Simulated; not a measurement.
Question: Charge is removed step by step from the 4s down level of the silver ion Ag2+, starting from [Ar] 3d10 4s(up 1, down 1) 4p6 4d9. All-electron calculation, scalar-relativistic Kohn-Sham, r2SCAN, spin-polarised, spherical densities, finite nucleus; open shells are filled with parallel spins first (spin-orbit coupling, left out, can overturn this in heavy ions); meta-GGA in the generalised Kohn-Sham scheme; Fermi nuclear charge, rms radius 4.5454 fm. Program: a radial shooting solver on a logarithmic mesh with Libxc functionals. At the starting occupation the eigenvalue is -119.75 eV. Estimate the energy to remove one whole electron from this level, the eigenvalue at the end, and how far E(n) bends from a straight line.

Answer: Delta-SCF 128.07 eV; final eigenvalue -136.70 eV; the deviation from the straight line is -2.120 eV at 0.5 electron removed, the largest on the grid computed. Slater's transition state (half an electron removed) gives 128.07 eV. Integrating minus the eigenvalue over the occupation (Janak's theorem) gives 128.12 eV. In this scalar-relativistic scheme the density is built from large components alone, so the theorem holds only approximately. The mean slope of the eigenvalue, de/dn, is 17.0 eV per electron.

Run times: 5 timed runs behind this needed 0.22 s of wall time each, on one thread (processor not recorded).
